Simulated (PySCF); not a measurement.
Y (SMILES [Y]), doublet (core potentials on Y). Base run: DF-SVWN5/def2-TZVPD in PySCF.

The PySCF input:
```python
from pyscf import gto, scf, dft
import numpy

mol = gto.M(
    atom='''
Y     0.000000    0.000000    0.000000
''',
    basis='def2-tzvpd',
    ecp={'Y': 'def2-tzvpd'},
    charge=0,
    spin=1,
    verbose=4,
)
print('smallest overlap eigenvalue', numpy.linalg.eigvalsh(mol.intor('int1e_ovlp'))[0])

mf = dft.UKS(mol)
mf.xc = 'lda,vwn'
mf = mf.density_fit(auxbasis='def2-universal-jkfit')
mf.kernel()
```

Variants of this job, named by their change:

```csv
change,ΔE vs base (mEh),basis functions,orbitals kept,SCF cycles
base,0.000,40,40,18
remove_linear_dep_ threshold = 1e-8,0.000,40,40,18
cart = on,-0.187,46,46,14
remove_linear_dep_ threshold = 1e-5,0.000,40,40,18
remove_linear_dep_ threshold = 1e-6,0.000,40,40,18
remove_linear_dep_ threshold = 1e-4,0.000,40,40,18
remove_linear_dep_ threshold = 1e-2,0.000,40,40,15
remove_linear_dep_ threshold = 1e-3,0.000,40,40,18
```

Open shells are given as the SCF converged; they aren't shown to be the lowest states, and a large step between rows can be another state.
